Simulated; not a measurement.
C3H8O2, charge +1, doublet, geometry from GFN2-xTB (a state made from the parent by changing its charge; the spin is typed, not shown lowest). Base run: the program with PBE0/6-31G.

Input for the program:
Input:
```yaml
crystal:
  periodic: [false, false, false]
  atoms:
    - {symbol: C, position_ang: [1.81426179, 0.09406184, 0.39240456]}
    - {symbol: C, position_ang: [0.44933079, 0.41970845, -0.12989931]}
    - {symbol: O, position_ang: [-0.26653974, 1.33745720, 0.54478004]}
    - {symbol: C, position_ang: [-0.47729955, -1.00567937, -0.14957349]}
    - {symbol: O, position_ang: [-1.60068711, -0.83176109, -0.84307436]}
    - {symbol: H, position_ang: [2.43337789, 0.99299772, 0.30055944]}
    - {symbol: H, position_ang: [1.80659021, -0.18341774, 1.44661806]}
    - {symbol: H, position_ang: [2.29308471, -0.69394527, -0.18094597]}
    - {symbol: H, position_ang: [0.42551817, 0.67055383, -1.20030474]}
    - {symbol: H, position_ang: [0.04101484, 1.49507836, 1.45425721]}
    - {symbol: H, position_ang: [0.16087263, -1.72346247, -0.67132052]}
    - {symbol: H, position_ang: [-0.60421294, -1.22951919, 0.91565746]}
    - {symbol: H, position_ang: [-2.33618881, -0.42239982, -0.35575692]}
basis:
  gaussian:
    orbitals: 6-31G
hamiltonian:
  xc: pbe0
total_charge: 1
magnetization: {spin_polarized: true, initial_magnetization: 1}
```

The base run was repeated with changes; each row names its change, and settings that it needs were set with it.

```json
[
 {"change": "base", "ΔE vs base (kcal/mol)": "0.000", "<S^2>": "0.753"},
 {"change": "charge = 1; multiplicity = 6", "ΔE vs base (kcal/mol)": "456.1", "<S^2>": "8.760"},
 {"change": "charge = 3; multiplicity = 2", "ΔE vs base (kcal/mol)": "932.0", "<S^2>": "1.200"},
 {"change": "reference = restricted open-shell", "ΔE vs base (kcal/mol)": "0.65", "<S^2>": "0.750"},
 {"change": "charge = 0; multiplicity = 1", "ΔE vs base (kcal/mol)": "-192.5", "<S^2>": "0.000"},
 {"change": "charge = 2; multiplicity = 1", "ΔE vs base (kcal/mol)": "371.9", "<S^2>": "0.000"},
 {"change": "charge = 2; multiplicity = 3", "ΔE vs base (kcal/mol)": "397.9", "<S^2>": "2.006"},
 {"change": "charge = 1; multiplicity = 4", "ΔE vs base (kcal/mol)": "214.0", "<S^2>": "3.755"}
]
```

All states are at the same geometry, so the differences are vertical. Another spin state of an ion may lie lower. Anions depend strongly on diffuse functions, and one that lies above the neutral species isn't bound at this level. A row whose <S^2> is well above S(S+1) is a mixture of spin states.
